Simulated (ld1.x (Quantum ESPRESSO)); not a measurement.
## Scattering properties, TM potential for zinc

zinc (Zn), norm-conserving Troullier–Martins (Kleinman–Bylander form), made with ld1.x (Quantum ESPRESSO) 7.5 (PBEsol, scalar-relativistic). Core [Ne], reference 3s2 3p6 3d10 4s1.5 4p0.5. Waves: 3s (bound): rc 0.95 bohr; 3d (bound): rc 0.95 bohr; 3p (bound): rc 1.15 bohr. Local part: the p channel. Core correction: Bessel-smoothed model core inside 0.90 bohr.

Occupied shells without a wave of their own: 4p, 4s. They enter only through the test configuration that unscreens the potential, and ld1.x also counts them in the model core charge.

The phase is arctan(r·u′/u) with u = r·R(r), unwrapped; energies in Ry, scanned from -12 to 5 Ry. A pole is an energy at which the radial function vanishes at the test radius. The pseudo phase is shifted by a multiple of π to meet the all-electron one at the reference energy, and phase errors are pseudo minus all-electron; the curves can meet again beyond the range given. Levels narrower than the energy grid can be missing from the lists of poles.

| channel | radius (bohr) | reference energy (Ry) | poles, all-electron | poles, pseudo | unbroken range about the reference energy with phases within 0.05 rad | phase error 1 Ry above the reference energy (rad) |
| --- | --- | --- | --- | --- | --- | --- |
| s | 1.24 | -9.56 | -8.53 | -8.54 | below 1.0 | -0.001 |
| p | 1.24 | -6.21 | -4.91 | -4.91 | the whole range | -0.000 |
| d | 1.24 | -0.83 | 0.96 | 0.97 | the whole range | +0.001 |

The potential misses its own reference levels by up to 0.3 eV. ld1.x takes every shell without a wave as core, so the model core holds the 4p, 4s electrons as well and exchange and correlation see them twice. This cancels in the reference configuration, but the file is broken for other ones, and its errors say nothing about a proper core correction.

Phases in the s channel:

```
E (Ry)  all-electron  pseudo
-12.00         1.111   1.109
-11.52         1.015   1.013
-11.04         0.824   0.820
-10.56         0.323   0.318
-10.08        -0.688  -0.690
 -9.60        -1.243  -1.243
 -9.12        -1.452  -1.452
 -8.64        -1.554  -1.555
 -8.16        -1.616  -1.617
 -7.68        -1.658  -1.659
 -7.20        -1.689  -1.691
 -6.72        -1.715  -1.716
 -6.24        -1.736  -1.738
 -5.76        -1.755  -1.758
 -5.28        -1.772  -1.776
 -4.80        -1.789  -1.793
 -4.32        -1.805  -1.810
 -3.84        -1.821  -1.827
 -3.36        -1.838  -1.845
 -2.88        -1.855  -1.863
 -2.40        -1.873  -1.883
 -1.92        -1.892  -1.905
 -1.44        -1.913  -1.928
 -0.96        -1.936  -1.955
 -0.48        -1.961  -1.985
  0.00        -1.990  -2.019
  0.48        -2.023  -2.060
  0.96        -2.060  -2.108
  1.44        -2.105  -2.167
  1.92        -2.157  -2.241
  2.40        -2.220  -2.333
  2.88        -2.298  -2.451
  3.36        -2.394  -2.604
  3.84        -2.513  -2.800
  4.32        -2.662  -3.038
  4.80        -2.844  -3.301
```

The run behind this took 4.3 s of wall time on one thread (processor not recorded).
